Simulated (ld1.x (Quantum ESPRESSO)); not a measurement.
## Logarithmic derivatives: Fr, TM

```
Element                 : francium (Fr)
Generator               : ld1.x (Quantum ESPRESSO) 7.5
Type                    : norm-conserving Troullier–Martins (Kleinman–Bylander form)
Functional              : PBE
Relativity              : fully relativistic
Frozen core             : [Xe] 4f14 5d10 6s2
Valence charge          : 7
Reference configuration : 6p6 6d0 7s0 7p1
Partial waves           : 7s (bound, empty): rc 3.50 bohr; 6p (bound): rc 2.60 bohr; 6d (bound, empty): rc 4.20 bohr; 5f channel at 0.05 Ry: rc 4.25 bohr
Local potential         : all-electron potential smoothed inside 2.10 bohr (lloc = -1)
Core correction         : Bessel-smoothed model core inside 2.40 bohr
```

Open shells are filled in proportion to 2j + 1 (rel_dist='average').

Occupied shells without a wave of their own: 7p. They enter only through the test configuration that unscreens the potential, and ld1.x also counts them in the model core charge.

The phase is arctan(r·u′/u) with u = r·R(r), unwrapped; energies in Ry, scanned from -3 to 5 Ry. A pole is an energy at which the radial function vanishes at the test radius. The pseudo phase is shifted by a multiple of π to meet the all-electron one at the reference energy, and phase errors are pseudo minus all-electron; the curves can meet again beyond the range given. Levels narrower than the energy grid can be missing from the lists of poles.

```tsv
channel	radius (bohr)	reference energy (Ry)	poles, all-electron	poles, pseudo	unbroken range about the reference energy with phases within 0.05 rad	phase error 1 Ry above the reference energy (rad)
s	4.61	-0.21	-2.18, 0.55, 3.63	0.16, 0.79, 3.92	-2.2 to 0.0	-3.076
p1/2	4.61	-1.25	-1.23, 1.08, 4.31	-1.23, 0.99, 3.25	below 0.0	-0.007
p3/2	4.61	-0.91	-0.86, 1.39, 4.78	-0.86, 1.24, 2.92	below 0.1	-0.034
d3/2	4.61	-0.08	0.29, 2.56	0.29, 2.24, 4.38	below 0.9	-0.043
d5/2	4.61	-0.07	0.34, 2.65	0.33, 2.23, 4.29	below 0.9	-0.043
f5/2	4.61	0.05	0.58, 1.99, 4.70	0.64, 2.75	below 0.3	+0.845
f7/2	4.61	0.05	0.59, 2.02, 4.74	0.66, 2.78	below 0.3	+0.691
```

Note: ghost state, extra bound levels that the all-electron valence spectrum of the same l lacks: s at -69.0 eV. A true bound ghost makes a file unfit for plane-wave use. ld1.x takes every shell without a wave as core, so the model core holds the 7p electrons as well and exchange and correlation see them twice. This cancels in the reference configuration, but the file is broken for other ones, and its errors say nothing about a proper core correction.

Phases in the p1/2 channel:

```
E (Ry)  all-electron   pseudo
 -3.00         1.438    1.438
 -2.52         1.423    1.423
 -2.04         1.403    1.403
 -1.56         1.361    1.361
 -1.08        -1.757   -1.757
 -0.60        -1.879   -1.880
 -0.12        -2.271   -2.289
  0.36        -4.278   -4.318
  0.84        -4.646   -4.666
  1.32        -4.763   -4.794
  1.80        -4.875   -4.987
  2.28        -5.211   -7.144
  2.76        -7.356   -7.742
  3.24        -7.708   -7.851
  3.72        -7.797   -7.945
  4.20        -7.845   -8.329
  4.68        -7.883  -10.771
```

Timing: the run behind this took 2.7 s of wall time on one thread (processor not recorded).
